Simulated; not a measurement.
A set of 12 reactions (atomization), with CCSD(T)/CBS values in kJ/mol:

| reaction | ΔE |
| --- | --- |
| `FC[Se][SiH3]` → C• + F• + 5 H• + Se• + Si• | 2883.5 |
| `[OH][Al]([OH])[F]` → Al• + F• + 2 H• + 2 O• | 2476.4 |
| `SB(S)S` → B• + 3 H• + 3 S• | 2276.6 |
| `[SiH3]C[SeH]` → C• + 6 H• + Se• + Si• | 2801.1 |
| `F/C=C/[S][AlH2]` → Al• + 2 C• + F• + 4 H• + S• | 3169.4 |
| `[CH2]OC(C)=O`• → 3 C• + 5 H• + 2 O• | 4094.0 |
| `[SiH3]O/C=[N]\[GaH][Cl]` → C• + Cl• + Ga• + 5 H• + N• + O• + Si• | 3787.0 |
| `[SiH3][AlH][SnH3]` → Al• + 7 H• + Si• + Sn• | 2466.7 |
| `[CH3][Al]1[CH2][SiH]1F` → Al• + 2 C• + F• + 6 H• + Si• | 3918.5 |
| `Cl[Si](Cl)Cl`• → 3 Cl• + Si• | 1150.6 |
| `C#[C][GeH2][CH2]Cl` → 3 C• + Cl• + Ge• + 5 H• | 3635.8 |
| `N[Si@@H](Cl)[Si@@H](N)Cl` → 2 Cl• + 6 H• + 2 N• + 2 Si• | 4037.7 |

Gas-phase electronic energies from the program, PBE0-D4/def2-TZVP geometries. CBS: MP2 limit from def2 TZ/QZ plus the TZ coupled-cluster correction, frozen cores. This one scheme is used for every species, atoms too. Double bonds are as drawn, so ΔE can hold a change between cis and trans. DFT in def2-TZVPP. B3LYP here is the variant with VWN-RPA as its local correlation; programs differ in this. Open shells (•) are unrestricted, without spin–orbit coupling. Spin–orbit coupling would lower the free atoms: a little for Al, B, C, Cl, F, O, S, Si; clearly for Ga, Ge, Se; strongly for Sn. def2 core potentials past Kr. Bonds to Ga, Ge, Se, Sn are less sure, by a few kJ/mol each and by 10 to 20 or more in all where they break to atoms, as the def2 sets lack core-valence functions. Scalar relativity is left out up to krypton. Each species was taken in one conformer, which may not be the lowest.

**Question.** Give the mean, mean absolute and largest difference (level minus CCSD(T)/CBS, kJ/mol) for: PBE-D4, PBE0-D4, B3LYP-D4, ωB97X-V, B2PLYP, PBE0, B3LYP, MP2/def2-TZVPP, CCSD/def2-TZVPP, CCSD(T)/def2-TZVPP, HF/def2-QZVPP, HF/CBS(def2), MP2/CBS(def2), CCSD/CBS(def2). (An estimate is asked.)

**Answer.** The program gave:
| level | mean | mean absolute | largest |
| --- | --- | --- | --- |
| PBE-D4 | 45.0 | 59.3 | 168.5 |
| PBE0-D4 | -10.1 | 30.6 | -81.3 |
| B3LYP-D4 | -17.9 | 21.1 | -52.7 |
| ωB97X-V | 9.7 | 16.2 | -35.2 |
| B2PLYP | -48.8 | 48.8 | -73.9 |
| PBE0 | -28.1 | 37.2 | -88.1 |
| B3LYP | -52.3 | 52.3 | -77.3 |
| MP2/def2-TZVPP | -35.0 | 42.3 | -132.9 |
| CCSD/def2-TZVPP | -139.5 | 139.5 | -214.6 |
| CCSD(T)/def2-TZVPP | -88.3 | 88.3 | -149.9 |
| HF/def2-QZVPP | -858.6 | 858.6 | -1191.8 |
| HF/CBS(def2) | -857.8 | 857.8 | -1190.3 |
| MP2/CBS(def2) | 53.3 | 66.7 | 108.5 |
| CCSD/CBS(def2) | -51.2 | 51.2 | -74.6 |

The largest T1 diagnostic in the set is 0.018, for Al• (customary mark 0.045).

CCSD(T)/CBS is a level of theory with its own doubt, and the functionals carry their triple-zeta basis error, so these figures describe this set and don't rank the functionals.

Wall times of runs on species here (4 to 12 atoms): PBE-D4/def2-TZVPP single point (12 runs), 1.8 to 5 s each on 2 to 4 threads, plus one NVIDIA H100 GPU for 2 of the runs; B3LYP-D4/def2-TZVPP single point (12 runs), 3.3 to 7 s each on 2 to 4 threads, plus one NVIDIA H100 GPU for 2 of the runs; PBE0-D4/def2-TZVP relaxation (12 runs), 15 to 85 s each on 2 to 4 threads, plus one NVIDIA H100 GPU for 2 of the runs; PBE0-D4/def2-TZVP vibrational analysis (7 runs), 64 s to 2.8 min each on 2 to 4 threads, plus one NVIDIA H100 GPU for one of the runs. They ran on various AMD EPYC and Arm Neoverse processors (where recorded). Some hosts and some GPUs were shared, so the times are rough. The program was a development build.
